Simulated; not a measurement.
Here is a job for the program.
Input:
```yaml
crystal:
  periodic: [false, false, false]
  atoms:
    - {symbol: B, position_ang: [-0.63530624, 0.09060175, -0.26285208]}
    - {symbol: F, position_ang: [-1.72139616, -0.65123299, -0.32083313]}
    - {symbol: Cl, position_ang: [-0.66908730, 2.28261858, -1.23144089]}
    - {symbol: Br, position_ang: [0.85370004, -0.64998540, 0.58376227]}
basis:
  gaussian:
    orbitals: STO-3G
hamiltonian:
  xc: hf
magnetization: {spin_polarized: false}
correlation: {active_space: {window: {electrons: 4, orbitals: 3}}}
```

What total energy does CASSCF(4,3)/STO-3G give?

-3121.7376 Eh

Give the number of basis functions at the level CASSCF(4,3)/STO-3G.

37
